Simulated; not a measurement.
The seaborgium ion Sg70+, 36 electrons, occupied as [Kr].

Calculated with a radial shooting solver on a logarithmic mesh with Libxc functionals: Dirac Kohn-Sham, PBEsol, spin-unpolarised, spherical densities, finite nucleus; Fermi nuclear charge, rms radius 5.97 fm (estimated from 0.836 A^(1/3) + 0.57 fm).

Energy parts (eV):
part                       energy
total                  -987793.21
kinetic                1371583.77
electron-nucleus      -2502282.92
Hartree                 154605.45
exchange-correlation    -11699.51

Orbitals (lengths in bohr, moments of r in powers of bohr; <r^-3> diverges for s and p1/2):
orbital,occ.,eigenvalue (eV),<r^-3>
1s1/2,2,-169663.4,-
2s1/2,2,-37235.27,-
2p1/2,2,-36319.10,-
2p3/2,4,-28336.15,60070
3s1/2,2,-12990.47,-
3p1/2,2,-12570.40,-
3p3/2,4,-10598.68,16590
3d3/2,4,-9966.614,2997
3d5/2,6,-9601.107,2097
4s1/2,2,-6245.545,-
4p1/2,2,-6054.100,-
4p3/2,4,-5370.549,6079
4d3/2,0,-5090.235,1117
4d5/2,0,-4960.339,764.7
5s1/2,0,-3651.043,-
5p1/2,0,-3556.758,-
5p3/2,0,-3245.023,2852

The highest occupied level is 4p3/2 at -5370.5 eV. For comparison, the ionisation energy in NIST's Atomic Spectra Database is 5410 eV (theoretical). In exact Kohn-Sham theory the highest level is minus the ionisation energy, but local and semilocal functionals leave it too shallow, through self-interaction and a potential that decays too fast; potentials with the right tail come closer. The density falls to 0.001 e/bohr^3 at r = 0.68 bohr. The electron density at the nucleus is 2.049e+07 e/bohr^3. Summed over all electrons, <r^2> = 0.8429 bohr^2, which gives a Langevin (diamagnetic) susceptibility term of -0.668 x 10^-6 cm^3/mol.

The run behind this needed 0.09 s (wall time) on one thread (processor not recorded).
